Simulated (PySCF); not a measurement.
**Th⁴⁸⁺ (thorium, charge +48) across methods**

[Kr] 4d6, high-spin 5D determinant. Calculation: PySCF 2.14, in an even-tempered Gaussian basis (18 s from 6.1 bohr⁻², ratio 2.5; 14 p from 8 bohr⁻², ratio 2.5; 8 d from 8 bohr⁻², ratio 2.5; 4 f from 36 bohr⁻², ratio 2.7; 3 g from 54 bohr⁻², ratio 2.7); the spin-free X2C one-electron Hamiltonian (Gaussian nucleus).

| method | E (hartree) | mean ε 4p β (eV) | mean ε 4d α (eV) | mean ε 4d β (eV) | Σ⟨r²⟩ (bohr²) | ⟨S²⟩ |
| --- | --- | --- | --- | --- | --- | --- |
| r2SCAN | -24862.54 | -2981.3 | -2665.0 | -2649.6 | 2.123 | 6.000 |
| PBE | -24862.99 | -2977.7 | -2661.9 | -2648.7 | 2.121 | 6.000 |
| UHF | -24858.20667 | -3016.8 | -2699.3 | -2681.0 | 2.123 | 6.000 |
| PBE0 | -24862.42 | -2988.1 | -2671.8 | -2657.3 | 2.122 | 6.000 |
| LDA | -24846.92 | -2977.4 | -2661.3 | -2647.8 | 2.123 | 6.000 |

Spin-orbit coupling is strong in this species (close to jj coupling), so the high-spin LS determinant is a model state, not a physical level.
